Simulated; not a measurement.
Program: an electronic-structure code.

Input file:

```yaml
crystal:
  periodic: [false, false, false]
  atoms:
    - { symbol: F, position_ang: [-2.39886, 1.042168, -0.449612] }
    - { symbol: Sb, position_ang: [-0.904241, 0.575132, -1.61429] }
    - { symbol: Si, position_ang: [0.622521, 0.06362, 0.430696] }
    - { symbol: Te, position_ang: [0.017488, -2.101888, 1.54243] }
    - { symbol: H, position_ang: [-0.262372, 2.178152, -1.671941] }
    - { symbol: H, position_ang: [0.416859, 1.104264, 1.481054] }
    - { symbol: H, position_ang: [2.057397, 0.056259, 0.002113] }
    - { symbol: H, position_ang: [-2.24886, 1.142168, -0.449612] }
basis:
  gaussian: { orbitals: def2-SVP }
hamiltonian:
  xc: pbe0
neb:
  order_check: false
  images: 7
  f_tol: 0.05
  max_iterations: 8
  initial_path: linear
  final_atoms:
    - { symbol: F, position_ang: [-1.67767143, -0.54535026, -1.35826737] }
    - { symbol: Sb, position_ang: [-1.27748818, 1.21413938, -0.58739911] }
    - { symbol: Si, position_ang: [0.80674289, 0.29428346, 0.69176809] }
    - { symbol: Te, position_ang: [0.16974522, -2.03150201, 1.35403404] }
    - { symbol: H, position_ang: [-0.29185204, 1.70249999, -1.91550364] }
    - { symbol: H, position_ang: [1.01986642, 1.09178798, 1.93910094] }
    - { symbol: H, position_ang: [2.0577932, 0.36136491, -0.12458985] }
    - { symbol: H, position_ang: [-0.7150341, -2.14442345, -0.0548421] }
```

Run as:

```bash
$ dft run input.yaml --threads 2 --pin off --max-ram 3072MiB --backend cpu --events-out ev --progress --plain --runs-dir out
```

Q: What happens when this is run, and what is wrong with the input?

A: The last atom was typed 0.18 Å from the first. The program accepted the input, but its numbers aren't properties of this system. The run was cut off at its time limit.

```
WARN: NEB end point (image 0): max|allowed force component| = 2.517e3 eV/Å (the criterion of neb.relax_end_points is 1.000e-2). That is over neb.f_tol: it is no minimum, so the barrier can be far off. Relax it first
NEB end point (image 8): max|allowed force component| = 9.783e-3 eV/Å (the criterion of neb.relax_end_points is 1.000e-2)
NEB iter   1: max|band force component| = 7.248e2 eV/Å  barrier→ = 0.0000 eV  barrier← = 309.3078 eV  Δτ_max = 0.2000 Å  (493 SCF iters)
NEB iter   2: max|band force component| = 7.803e1 eV/Å  barrier→ = 0.0000 eV  barrier← = 309.3078 eV  Δτ_max = 0.2000 Å  (292 SCF iters)
Error: SIGTERM received: run cancelled behind 354 evaluations of the mean field
```

Timing: the PBE0/def2-SVP path search behind this (8 atoms in its input) was stopped at its time limit after 90 s of wall time on 2 threads of Arm Neoverse V1, with a peak memory of 0.29 GiB. The host was shared, so the time is rough. The program was a development build.
